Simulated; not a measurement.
Program: an electronic-structure code. Geometries: PBE0-D4/def2-TZVP. ΔE: electronic, gas phase. CCSD(T)/CBS adds triple-zeta CCSD(T) − MP2 to the extrapolated MP2 energy (def2 sets, frozen cores). This one scheme is used for every species, atoms too. DFT in def2-TZVPP. B3LYP here is the variant with VWN-RPA as its local correlation; programs differ in this. Open shells (•) are unrestricted, without spin–orbit coupling. Spin–orbit coupling would lower the free atoms: a little for B, C, F. Each species was taken in one conformer, which may not be the lowest.

Reaction (atomization): `BC(F)BC` → 2 B• + 2 C• + F• + 7 H•

| level | ΔE (kcal/mol) |
| --- | --- |
| PBE-D4 | 1096.2 |
| PBE0-D4 | 1082.3 |
| B3LYP-D4 | 1079.4 |
| ωB97M-V | 1080.4 |
| HF/def2-TZVPP | 827.7 |
| SCS-MP2/def2-QZVPP | 1071.8 |
| HF/CBS(def2) | 828.7 |
| CCSD/CBS(def2) | 1056.9 |

Q: What does CCSD(T)/CBS give? (Best estimate.)

A: Computed: +1068.9 kcal/mol. The listed levels differ from it by 27.3, 13.4, 10.5, 11.5, -241.2, 2.9, -240.2, -12.0 kcal/mol.

Largest T1 diagnostic among the species: 0.014.

The D4 term adds +7.2 kcal/mol with B3LYP and +3.8 kcal/mol with PBE0; it sums over pairs of atoms, weighted by their polarisabilities, and B3LYP, whose exchange is more repulsive, gets the larger term. From PBE to PBE0 (25 % exact exchange), in def2-TZVPP and without D4, ΔE moves by −13.1 kcal/mol: exact exchange takes away binding that semilocal exchange gives to molecules.

For atomizations the MP2-based limit and the directly extrapolated one differ by several kJ/mol either way, and by 10 to 25 for some Ge, Se and Sn compounds, so smaller differences from it don't rank the levels.

Wall-clock times of runs on species here (12 atoms): PBE0-D4/def2-TZVPP single point, 2.9 s; PBE-D4/def2-TZVPP single point, 3.3 s; B3LYP-D4/def2-TZVPP single point, 4.6 s; PBE0-D4/def2-TZVP relaxation, 34 s; MP2/def2-QZVPP single point, 39 s; CCSD(T)/def2-TZVPP single point, 2.9 min. They ran on 4 threads of Arm Neoverse V1. The hosts were shared with other jobs. The program was a development build.
